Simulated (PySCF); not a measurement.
## How methods differ on the ionisation energy of At²⁺

At²⁺ [Xe] 4f14 5d10 6s2 6p3 (4S) → At³⁺ [Xe] 4f14 5d10 6s2 6p2 (3P), as a difference of total energies. Calculation: PySCF 2.14, in def2-SVP with the def2 core potential (60 electrons) (4s4p2d, 26 functions); scalar relativity through the core potential. Correlated levels: valence: 5s2 5p6 5d10 frozen. The calculations carry no spin-orbit coupling.

```json
{"method": "UHF", "ionisation energy (eV)": "28.191"}
{"method": "MN15", "ionisation energy (eV)": "28.805"}
{"method": "LDA", "ionisation energy (eV)": "28.814"}
{"method": "MP2 (valence)", "ionisation energy (eV)": "28.411"}
{"method": "SCS-MP2 (valence)", "ionisation energy (eV)": "28.333"}
{"method": "CCSD (valence)", "ionisation energy (eV)": "28.405"}
{"method": "CCSD(T) (valence)", "ionisation energy (eV)": "28.408"}
```

**Question.** How much does correlation contribute at CCSD(T) (valence)?

**Answer.** 28.408 − (28.191) = 0.217 eV, measured against UHF.

Spin-orbit coupling is strong in these open shells (close to jj coupling). The scalar numbers leave it out and a first-order estimate fails, so it can dominate the gap to the real levels.

Errors of the correlated levels include the incompleteness of this basis and the frozen core.

For comparison: 26.58 ± 0.05 eV (semi-empirical (NIST evaluation); NIST Atomic Spectra Database, ionization energies).
